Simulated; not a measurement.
CH7AlClNSi can be A, `[NH2][AlH][CH2][SiH2]Cl`, or B, `[NH2][AlH][CH]([SiH3])Cl`.

Calculated with an electronic-structure code (gas phase, PBE0-D4/def2-TZVP geometries, no zero-point term in ΔE). CBS: MP2 limit from def2 TZ/QZ plus the TZ coupled-cluster correction, frozen cores. Functionals use def2-TZVPP. B3LYP here is the variant with VWN-RPA as its local correlation; programs differ in this. Each species was taken in one conformer, which may not be the lowest.

Which isomer does CCSD(T)/CBS put lower? Give the gap. (Estimate.)

Computed: A, by 44.4 kcal/mol.

Give E(B) − E(A) in kcal/mol with ωB97M-V, HF/def2-TZVPP, CCSD/def2-TZVPP, B3LYP, r2SCAN-D4, MP2/def2-TZVPP, B2PLYP. (Best estimate.)

The program gave: ωB97M-V 44.6, HF/def2-TZVPP 45.6, CCSD/def2-TZVPP 44.4, B3LYP 43.4, r2SCAN-D4 44.9, MP2/def2-TZVPP 45.6, B2PLYP 44.2. None reverses the order clearly.

Largest T1 diagnostic: 0.011.

From PBE to PBE0 (25 % exact exchange), in def2-TZVPP and without D4, E(B) − E(A) moves by +1.7 kcal/mol.

Wall times of runs on species here (12 atoms): PBE0-D4/def2-TZVPP single point (2 runs), 3.1 to 3.9 s each; CCSD(T)/def2-TZVPP single point (2 runs), 2 to 2.9 min each. They ran on 4 threads of Arm Neoverse V2 or Intel Xeon Platinum 8488C. The hosts were shared with other jobs. The program was a development build.
